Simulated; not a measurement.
Ionisation ladder of gallium, from Ga X to Ga XVI. Each ion is in the ground configuration listed by NIST, and IE = E(next ion) - E(this ion). Calculated with a radial shooting solver on a logarithmic mesh with Libxc functionals: non-relativistic Kohn-Sham, BLYP, spin-polarised, spherical densities, point nucleus; open shells are filled with parallel spins first.

species  configuration  E (hartree)  IE, Delta-SCF (eV)  IE, NIST (eV)       kind  error (eV)
Ga X          [Ar] 3d4  -1893.79677              246.24            244     theory        +2.2
Ga XI         [Ar] 3d3  -1884.74775              282.08            280     theory        +2.1
Ga XII        [Ar] 3d2  -1874.38147              319.38            319     theory        +0.4
Ga XIII       [Ar] 3d1  -1862.64433              358.04            356     theory        +2.0
Ga XIV            [Ar]  -1849.48670              471.13            471  semi-emp.        -0.1
Ga XV     [Ne] 3s2 3p5  -1832.17294              508.35          508.8  semi-emp.        -0.4
Ga XVI    [Ne] 3s2 3p4  -1813.49141              545.67            548  semi-emp.        -2.6

Reference values: NIST Atomic Spectra Database (exp. = measured, semi-emp. = semi-empirical, theory = theoretical value adopted there). Errors are taken from the NIST values before rounding. The ionisation energy per charge of the ion left behind rises most, in proportion, at Ga XIV ([Ar]), from 27.541 to 33.652 eV. Against the entries that are not theoretical the mean signed error is -0.2 % and the largest -0.5 %. Open shells are spherical and high-spin; term and fine-structure splittings are not resolved.

Time and hardware: 8 timed runs behind this needed 0.12 to 5.5 s of wall time each (median 0.14 s), on one thread (processor not recorded).
